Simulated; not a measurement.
C₅H₁₅AlS⁺, that is Al(SMe2)Me3 with one electron fewer. Charge 1, multiplicity 2. Geometry PBE-D4/def2-SVP, that of the neutral singlet; atoms count from 1.

Cartesian coordinates in Å:
```
Al -0.466 -0.323 0.923
S 1.471 0.304 -0.576
C 0.960 1.930 -1.212
C 1.177 -0.743 -2.034
H -0.083 1.893 -1.581
H 1.651 2.259 -2.012
H 1.021 2.634 -0.360
H 0.118 -0.681 -2.353
H 1.853 -0.444 -2.858
H 1.406 -1.781 -1.727
C -2.020 0.143 -0.239
H -2.958 -0.207 0.250
H -2.009 -0.341 -1.241
H -2.151 1.237 -0.397
C -0.063 0.905 2.436
H -0.822 0.785 3.240
H -0.087 1.980 2.152
H 0.925 0.705 2.904
C -0.035 -2.256 1.126
H -0.728 -2.723 1.861
H 0.992 -2.437 1.511
H -0.149 -2.839 0.186
```

(1) Estimate the Mulliken populations from the PBE0/def2-TZVP orbitals of the program.

(2) Where does the spin sit?

(3) And the Mayer bond orders between heavy atoms (over 0.3)?

## Answers

(1) 
```csv
atom,charge (e),spin (α − β)
Al1,0.46,0.13
S2,0.08,0.00
C3,-0.38,0.00
C4,-0.37,0.00
H5,0.16,0.00
H6,0.20,0.00
H7,0.18,0.00
H8,0.15,0.00
H9,0.20,0.00
H10,0.19,0.00
C11,-0.47,0.47
H12,0.22,0.00
H13,0.20,0.01
H14,0.21,0.00
C15,-0.53,0.20
H16,0.19,0.00
H17,0.16,-0.01
H18,0.19,0.01
C19,-0.56,0.17
H20,0.19,0.00
H21,0.19,0.01
H22,0.17,-0.01
```
Mulliken values depend strongly on the basis.

(2) Summed by element: Al 0.13, S 0.00, C 0.84, H 0.03, of 1 unpaired in all. Largest on single atoms: C11 0.47, C15 0.20, C19 0.17.

(3) Al1–S2 0.58 (2.53 Å); Al1–C11 0.73 (2.00 Å); Al1–C15 0.92 (1.99 Å); Al1–C19 0.92 (1.99 Å); S2–C3 0.99 (1.82 Å); S2–C4 0.99 (1.82 Å).
